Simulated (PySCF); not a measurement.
Results of a calculation; reference values are marked as such.
**GePH4O4**

GePH4O4 is a small molecule (built as: Ge site whose three back bonds go to H, H, OP(=O)(OH)2), neutral, doublet. The structure, one conformer, was relaxed in the gas phase by PBE0-D3(BJ)/def2-SVP. No frequency run checks that it is a minimum.

SMILES: O=P(O)(O)[O][GeH2]

Coordinates in Å:
```
Ge1     1.914    1.004    0.427
O2      0.478    0.021    0.945
P3     -0.914   -0.230    0.233
O4     -2.102   -0.369    1.093
O5     -0.921    0.997   -0.819
O6     -0.653   -1.510   -0.717
H7      2.229    0.604   -1.037
H8      2.997    0.544    1.433
H9     -1.808    1.169   -1.159
H10    -1.178   -2.255   -0.398
```

EPR values by unrestricted B3LYP, IGLO-III on O P, def2-TZVP-core on Ge, pcH-1 on H (-core: s and p functions uncontracted, three tight s functions added).

Q: Predict g and the largest hyperfine couplings. Where does the spin sit?

A: g = 1.9902, 2.0023, 2.0157. The spin sits on Ge1 (78 %, bonded to 1 O + 2 H) by Mulliken populations.
| atom | isotope | isotropic (MHz) | dipolar, principal values (MHz) |
| --- | --- | --- | --- |
| Ge1 | 73Ge | -290.3 | -62.1, 30.2, 31.9 |
| H7 | 1H | 163.1 | -6.5, 0.9, 5.6 |
| H8 | 1H | 161.0 | -6.5, 0.8, 5.7 |
| O2 | 17O | -16.5 | -26.8, 13.0, 13.8 |
| P3 | 31P | -6.2 | -1.2, 0.2, 0.9 |
| O6 | 17O | -0.7 | -1.2, 0.5, 0.7 |

Q: How do the isotropic couplings move with BHandHLYP?

A: Ge1 -290.3 to -308.9 MHz, H7 163.1 to 161.2 MHz, H8 161.0 to 159.6 MHz, O2 -16.5 to -20.8 MHz.

Hyperfine couplings lack scalar relativity, which matters from Cu on.

The 2 runs behind this took 6.9 min in all, one thread each of Arm Neoverse V1 on a shared host, launched as `OMP_NUM_THREADS=1 python cluster_run.py task.json out`.
